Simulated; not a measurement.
**A barrier at the coupled-cluster level**

Start structure (CH4BClO, closed shell), relaxed at PBE0-D4/def2-TZVP:

```
atom    x (Å)    y (Å)    z (Å)
  B1   0.4289  -0.1939   1.1854
  H2   1.5211   0.2020   0.9037
  O3  -0.5687  -0.2478   0.3014
  C4  -0.3973   0.1645  -1.0422
  H5   0.6219   0.5133  -1.2265
 Cl6   0.1144  -0.7286   2.8276
  H7  -1.1023   0.9701  -1.2525
  H8  -0.6181  -0.6797  -1.6970
```

The step: CH₄BClO ([CH3][O][BH][Cl]) → CH₂BClO ([Cl][B]1[CH2][O]1) + H₂; bonds formed: B1–C4, H2–H5; bonds broken: B1–H2, C4–H5. Basis: def2-TZVPP and def2-QZVPP; cores frozen in the correlated methods. Extrapolation: Hartree–Fock as exp(−7.88 √X), correlation as X^−2.97. Energies below are by CCSD(T) at an estimated basis limit (MP2 extrapolated from triple and quadruple zeta, plus CCSD(T) − MP2 in triple zeta).

Problem. What are the electronic barrier and the energy of the step, from the start structure to the end structure? (An estimate is asked for; the value comes from the calculation.)

Solution. By the calculation: Barrier 297.2 kJ/mol; step energy 195.1 kJ/mol (uphill); reverse barrier, their difference, 102.1 kJ/mol. Barrier and step energy count from the start structure, the reverse barrier from the end structure.

The saddle point: One imaginary mode of 819i cm⁻¹.
| pair | start (Å) | saddle (Å) | end (Å) |
| --- | --- | --- | --- |
| B1–C4 | 2.40 | 1.59 | 1.50 |
| H2–H5 | 2.33 | 0.98 | 0.75 |
| B1–H2 | 1.20 | 1.31 | 3.49 |
| C4–H5 | 1.09 | 1.80 | 3.66 |

Zero-point energy (harmonic, PBE0-D4): ZPE is 149.5 kJ/mol at the start and 137.3 kJ/mol at the saddle, so the barrier goes from 297.2 to 285.0 kJ/mol.

First-order rate constant out of the start structure at 898 K by transition-state theory, with harmonic vibrational free energies alone and no tunnelling: ΔA‡ = 301.8 kJ/mol, so k = (kB T/h) exp(−ΔA‡/kB T) ≈ 10^-4 s⁻¹ (an order of magnitude at best: rotation, the number of equivalent paths and anharmonicity are left out).

T1 diagnostic: at most 0.015.

Labels in which every atom is bracketed show which atoms are joined, not bond orders.

For scale, one of the runs: CCSD(T)/def2-TZVPP, 191 basis functions, launched by `dft run in.yaml --threads 2 --pin off --events-out ev --progress --plain --max-ram 4352MiB`. The run took 46 s on 2 CPU threads of an Arm Neoverse V2 (shared host), with 2.1 GiB of host memory at its peak.
